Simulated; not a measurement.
Q: The mendelevium ion Md3+, 98 electrons, occupied as [Hg] 5f13 6p5 (not the ground configuration). All-electron calculation, Dirac Kohn-Sham, Wu-Cohen GGA, spin-unpolarised, spherical densities, finite nucleus; open shells fill j = l - 1/2 first; Fermi nuclear charge, rms radius 5.89 fm (estimated from 0.836 A^(1/3) + 0.57 fm). Program: a radial shooting solver on a logarithmic mesh with Libxc functionals. Some entries of the table are withheld. Estimate them.

orbital,occ.,eigenvalue (Ry),r(max) (bohr)
1s1/2,2,-10714.74,0.006780
2s1/2,2,-2077.487,(1)
2p1/2,2,-2013.569,0.02891
2p3/2,4,-1560.915,0.03909
3s1/2,2,-540.8435,0.1188
3p1/2,2,-510.7579,0.1092
3p3/2,4,-403.9463,0.1292
3d3/2,4,-356.4879,0.09854
3d5/2,6,-336.1254,0.1037
4s1/2,2,-146.2666,0.2634
4p1/2,2,-132.1456,0.2583
4p3/2,4,-103.0204,0.2959
4d3/2,4,(2),0.2824
4d5/2,6,(3),0.2927
4f5/2,6,-46.16586,0.2437
4f7/2,8,-44.72952,0.2481
5s1/2,2,-35.20585,0.5345
5p1/2,2,-29.31614,0.5445
5p3/2,4,-21.70484,0.6192
5d3/2,4,-13.08348,0.6539
5d5/2,6,-11.96368,0.6772
6s1/2,2,-6.58081,1.120
6p1/2,2,-4.81012,1.210
6p3/2,3,-3.61662,1.426
5f5/2,6,-2.53264,0.7974
5f7/2,7,-2.37151,0.8147

A: 
(1) 2s1/2 r(max) (bohr): 0.04184
(2) 4d3/2 eigenvalue (Ry): -80.71113
(3) 4d5/2 eigenvalue (Ry): -75.57072

Run time: the run behind this took 0.26 s (wall time) on one thread of Arm Neoverse N1. The host was shared, so the time is rough.
